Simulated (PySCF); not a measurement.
AgCl (SMILES [Cl][Ag]), singlet, at a GFN2-xTB geometry (such geometries of metal compounds can be far from the true shape) (core potentials on Ag).

Input for PySCF:
```python
from pyscf import gto, scf, dft, tdscf

mol = gto.Mole()
mol.atom = '''
    Ag   -0.000000   -0.000000   -0.587250
    Cl    0.000000    0.000000    1.623574
'''
mol.basis = 'def2-svp'
mol.ecp = {'Ag': 'def2-svp'}
mol.charge = 0
mol.spin = 0
mol.verbose = 4
mol.build()

mf = dft.RKS(mol)
mf.xc = 'b3lyp'
mf.kernel()
td = mf.TDA()
td.nstates = 5
td.singlet = False
td.kernel()
td.analyze(verbose=3)
```

Problem. What Mulliken (on the basis functions themselves) charges in atom order does B3LYP/def2-SVP, TDA triplets in PySCF give?

Solution. Ag1 0.29, Cl2 -0.29

Problem. Predict the number of basis functions from B3LYP/def2-SVP, TDA triplets.

Solution. 49

Problem. What is the computed nuclear repulsion energy (B3LYP/def2-SVP, TDA triplets)?

Solution. 77.3125 Eh

Problem. Estimate the HOMO energy that B3LYP/def2-SVP, TDA triplets returns for this input.

Solution. -7.21 eV

Problem. Roughly what does it cost on one core?

Solution. very roughly 10 core-seconds.
